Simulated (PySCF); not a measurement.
Gas-phase reaction: 3 CHF3 + 3 C2HF5 = 6 CF4 + C3H6 (propylene)

Computed with PySCF (xtb for GFN2) and rigid-rotor harmonic-oscillator thermochemistry at 1 bar. † marks an energy on the PBE0/def2-TZVP geometry and frequencies; other levels use their own. CCSD(T) freezes the core. All species are closed-shell singlets. B3LYP is the form with VWN-RPA correlation. CCSD(T) isn't extrapolated to the basis-set limit. The harmonic model lacks anharmonicity and excited electronic states, which grow with temperature; levels with a mode under 35 cm⁻¹ are left out. Internal rotation in C2HF5, C3H6 (propylene) is treated as a harmonic vibration of one conformer, which makes the entropy rough.

ΔH° and ΔS° at 298 K: B3LYP/def2-TZVP† -141 kJ, 55 J/K; BLYP/def2-TZVP† -127 kJ, 55 J/K; CCSD(T)/def2-SVP† -225 kJ, 55 J/K; GFN2-xTB -132 kJ, 40 J/K.

Q: With the heat capacities included, give log10 K (1 bar) at 1000, 1200, 1600, 2000, 2500 K from B3LYP/def2-TZVP†, BLYP/def2-TZVP†, CCSD(T)/def2-SVP†, GFN2-xTB.

A: 
```csv
T (K),B3LYP/def2-TZVP†,BLYP/def2-TZVP†,CCSD(T)/def2-SVP†,GFN2-xTB
1000,10.2,9.4,14.5,8.8
1200,8.9,8.3,12.5,7.6
1600,7.3,6.8,10.0,6.0
2000,6.3,5.9,8.4,5.0
2500,5.4,5.1,7.2,4.2
```
